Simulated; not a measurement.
Species: Lr III. Configuration: [Hg] 5f14 6p5 7s1 7p1 (not the ground configuration).

Method: Dirac Kohn-Sham, LDA (Slater exchange, VWN5 correlation), spin-unpolarised, spherical densities, finite nucleus; open shells fill j = l - 1/2 first; Fermi nuclear charge, rms radius 5.95 fm (estimated from 0.836 A^(1/3) + 0.57 fm); computed with a radial shooting solver on a logarithmic mesh with Libxc functionals.

Energy parts (hartree):
| part | energy |
|---|---|
| total | -37706.5500 |
| kinetic | 49603.6722 |
| electron-nucleus | -100482.1855 |
| Hartree | 13747.3684 |
| exchange-correlation | -575.4051 |

Orbitals (lengths in bohr, moments of r in powers of bohr):
orbital  occ.  eigenvalue (hartree)       <r^4>      <r^2>      <r>  small-component weight
1s1/2       2             -5628.714   1.050e-07  0.0001873  0.01144                1.66e-01
2s1/2       2             -1100.318  0.00001334   0.002703  0.04707                4.02e-02
2p1/2       2             -1067.662   7.280e-06   0.001801  0.03734                4.06e-02
2p3/2       4             -816.9245  0.00001721   0.002953  0.04919                3.25e-02
3s1/2       2             -287.9131   0.0004747    0.01762   0.1234                1.40e-02
3p1/2       2             -272.4153   0.0003914    0.01558   0.1150                1.40e-02
3p3/2       4             -212.9706   0.0007293    0.02158   0.1361                1.16e-02
3d3/2       4             -188.5087   0.0004476    0.01595   0.1165                1.15e-02
3d5/2       6             -177.3572   0.0005295    0.01751   0.1225                1.10e-02
4s1/2       2             -78.49516    0.009147    0.07995   0.2658                5.32e-03
4p1/2       2             -71.16489    0.009004    0.07842   0.2621                5.23e-03
4p3/2       4             -54.80655     0.01556     0.1037   0.3020                4.29e-03
4d3/2       4             -43.23729     0.01530     0.1001   0.2948                4.08e-03
4d5/2       6             -40.38628     0.01761     0.1077   0.3061                3.87e-03
4f5/2       6             -25.12571     0.01576    0.09576   0.2873                3.52e-03
4f7/2       8             -24.31967     0.01684    0.09918   0.2927                3.44e-03
5s1/2       2             -18.99265      0.1441     0.3213   0.5357                1.90e-03
5p1/2       2             -15.88843      0.1636     0.3396   0.5495                1.79e-03
5p3/2       4             -11.51609      0.2884     0.4502   0.6330                1.43e-03
5d3/2       4              -6.97581      0.4300     0.5359   0.6867                1.20e-03
5d5/2       6              -6.33648      0.5064     0.5807   0.7148                1.12e-03
5f5/2       6              -1.29355       2.476      1.116   0.9626                6.46e-04
5f7/2       8              -1.19426       2.875      1.193   0.9933                6.13e-04
6s1/2       2              -3.39831       3.349      1.529    1.170                4.68e-04
6p1/2       2              -2.44008       5.115      1.860    1.287                3.84e-04
6p3/2       3              -1.73319       10.77      2.686    1.546                2.64e-04
7s1/2       1              -0.76484       118.4      9.098    2.859                7.96e-05
7p1/2       1              -0.56256       223.0      12.44    3.341                5.86e-05
7p3/2       0              -0.46667       392.1      16.62    3.865                4.63e-05

The highest occupied level is 7p1/2 at -15.308 eV. Summed over all electrons, <r^2> = 64.85 bohr^2, which gives a Langevin (diamagnetic) susceptibility term of -51.4 x 10^-6 cm^3/mol. The electron density at the nucleus is 1.567e+07 e/bohr^3.

The calculation behind this took 0.28 s on one thread (processor not recorded).
